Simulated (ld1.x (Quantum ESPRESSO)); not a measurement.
# Scattering properties, TM potential for Te

ld1.x (Quantum ESPRESSO) 7.5 input, shortened:

```
&input
   title='Te', zed=52., rel=1, dft='BLYP', iswitch=3,
   config='[Kr] 4d10 5s2 5p1'
 /
 &inputp
   pseudotype=2, tm=.true., lloc=0,
   nlcc=.true., new_core_ps=.true., rcore=1.55
 /
2
5P  2  1   1.00   0.00  2.04  2.04  0.0
5S  1  0   2.00   0.00  1.64  1.64  0.0
 &test
   configts(1)='5s2 5p1'
 /
```

The phase is arctan(r·u′/u) with u = r·R(r), unwrapped; energies in Ry, scanned from -5 to 5 Ry. A pole is an energy at which the radial function vanishes at the test radius. The pseudo phase is shifted by a multiple of π to meet the all-electron one at the reference energy, and phase errors are pseudo minus all-electron; the curves can meet again beyond the range given. Levels narrower than the energy grid can be missing from the lists of poles.

| channel | radius (bohr) | reference energy (Ry) | poles, all-electron | poles, pseudo | unbroken range about the reference energy with phases within 0.05 rad | phase error 1 Ry above the reference energy (rad) |
| --- | --- | --- | --- | --- | --- | --- |
| s | 2.21 | -3.14 | -1.04 | -1.12 | below 1.1 | -0.003 |
| p | 2.21 | -2.32 | 0.64 | 0.50 | below 3.1 | -0.004 |

Phases in the s channel:

```json
{"E (Ry)": "-5.00", "all-electron": "1.096", "pseudo": "1.092"}
{"E (Ry)": "-4.48", "all-electron": "0.916", "pseudo": "0.911"}
{"E (Ry)": "-3.96", "all-electron": "0.471", "pseudo": "0.464"}
{"E (Ry)": "-3.44", "all-electron": "-0.493", "pseudo": "-0.494"}
{"E (Ry)": "-2.92", "all-electron": "-1.114", "pseudo": "-1.115"}
{"E (Ry)": "-2.40", "all-electron": "-1.352", "pseudo": "-1.354"}
{"E (Ry)": "-1.88", "all-electron": "-1.468", "pseudo": "-1.472"}
{"E (Ry)": "-1.36", "all-electron": "-1.539", "pseudo": "-1.545"}
{"E (Ry)": "-0.84", "all-electron": "-1.589", "pseudo": "-1.598"}
{"E (Ry)": "-0.32", "all-electron": "-1.629", "pseudo": "-1.643"}
{"E (Ry)": "0.20", "all-electron": "-1.664", "pseudo": "-1.686"}
{"E (Ry)": "0.72", "all-electron": "-1.699", "pseudo": "-1.733"}
{"E (Ry)": "1.24", "all-electron": "-1.737", "pseudo": "-1.792"}
{"E (Ry)": "1.76", "all-electron": "-1.781", "pseudo": "-1.880"}
{"E (Ry)": "2.28", "all-electron": "-1.837", "pseudo": "-2.044"}
{"E (Ry)": "2.80", "all-electron": "-1.916", "pseudo": "-2.466"}
{"E (Ry)": "3.32", "all-electron": "-2.043", "pseudo": "-3.551"}
{"E (Ry)": "3.84", "all-electron": "-2.284", "pseudo": "-4.221"}
{"E (Ry)": "4.36", "all-electron": "-2.801", "pseudo": "-4.448"}
{"E (Ry)": "4.88", "all-electron": "-3.587", "pseudo": "-4.555"}
```

The run behind this took 1.4 s on one thread (processor not recorded).
